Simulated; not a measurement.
A set of 12 reactions (hydrogenolysis), with CCSD(T)/CBS values in kJ/mol:

```tsv
reaction	ΔE
`C=CCCCCCCCCCC` + H₂ → `C=CCCCCCC` + `CCCC`	-63.2
`NC(=O)CCl` + H₂ → `O=CCCl` + NH₃	16.7
`FC(Cl)(Cl)I` + H₂ → `FC(Cl)Cl` + HI	-93.4
`O[SiH](O)N[Si](F)(F)F` + H₂ → `F[SiH](F)F` + `N[SiH](O)O`	65.9
`N[SiH](F)P` + H₂ → `N[SiH2]P` + H–F	139.6
`N=C(Cl)CO` + H₂ → `CC(=N)Cl` + H₂O	-108.0
`ClB(Cl)B(Cl)Cl` + H₂ → `ClBCl` + `ClBCl`	-32.8
`[CH3][SnH2][CH2]Cl` + H₂ → `[CH3][SnH3]` + `CCl`	-36.3
`[F][GeH]([Cl])[GeH3]` + H₂ → `[Cl][GeH2][GeH3]` + H–F	37.7
`C[CH2][Al]([OH])[SH]` + H₂ → `C[CH2][AlH][OH]` + H₂S	103.1
`C[CH2][SnH2][SiH3]` + H₂ → `C[CH2][SnH3]` + SiH₄	12.1
`[F][Ga]([F])[Br]` + H₂ → `[F][GaH][Br]` + H–F	41.5
```

Isolated molecules relaxed with PBE0-D4/def2-TZVP; ΔE leaves out vibrations. CCSD(T)/CBS is the MP2 limit (def2-TZVPP, def2-QZVPP) plus CCSD(T) − MP2 in def2-TZVPP, frozen cores. This one scheme is used for every species. Functionals use def2-TZVPP. Elements past krypton have def2 core potentials. For Br, Ga, Ge, I, Sn outer-core shells are correlated without core-valence functions, which leaves a few kJ/mol of doubt a bond. Scalar relativity is left out up to krypton. One conformer a species, not always the lowest.

Task: Give the mean, mean absolute and largest difference (level minus CCSD(T)/CBS, kJ/mol) for: PBE-D4, PBE0-D4, ωB97M-V, PBE, r2SCAN, PBE0, HF/def2-TZVPP, SCS-MP2/def2-TZVPP, CCSD/def2-TZVPP, CCSD(T)/def2-TZVPP, HF/def2-QZVPP, MP2/def2-QZVPP, MP2/CBS(def2), CCSD/CBS(def2). (Best estimate.)

Result: Computed: 
```csv
level,mean,mean absolute,largest
PBE-D4,4.4,6.5,20.2
PBE0-D4,-0.4,5.0,15.1
ωB97M-V,-0.1,5.5,-9.0
PBE,-2.3,7.6,-20.0
r2SCAN,3.6,8.1,20.4
PBE0,-6.5,9.0,-21.7
HF/def2-TZVPP,-21.6,22.5,-54.7
SCS-MP2/def2-TZVPP,-1.4,5.0,11.6
CCSD/def2-TZVPP,-7.0,7.6,-21.8
CCSD(T)/def2-TZVPP,-2.0,3.9,-11.3
HF/def2-QZVPP,-21.4,23.1,-54.0
MP2/def2-QZVPP,4.9,5.0,9.2
MP2/CBS(def2),5.7,6.0,13.8
CCSD/CBS(def2),-5.0,5.0,-10.4
```

The largest T1 diagnostic in the set is 0.014, for `NC(=O)CCl` (customary mark 0.02).

CCSD(T)/CBS is a level of theory with its own doubt, and the functionals carry their triple-zeta basis error, so these figures describe this set and don't rank the functionals.

Wall-clock times of runs on species here (2 to 36 atoms): PBE-D4/def2-TZVPP single point (34 runs), 0.1 to 6 s each on 2 to 11 threads, plus one NVIDIA H100 GPU for 5 of the runs; CCSD(T)/def2-QZVPP single point (10 runs), 0.15 to 28 s each on 2 threads, plus one NVIDIA H100 GPU for 2 of the runs; MP2/def2-QZVPP single point (24 runs), 3.4 to 36 s each on 2 to 11 threads, plus one NVIDIA H100 GPU for 6 of the runs; PBE0-D4/def2-TZVP vibrational analysis (30 runs), 0.15 s to 4.2 min each on 2 to 4 threads, plus one NVIDIA H100 GPU for 2 of the runs. They ran on various AMD EPYC and Arm Neoverse processors (where recorded). Some hosts and some GPUs were shared, and the program was a development build.
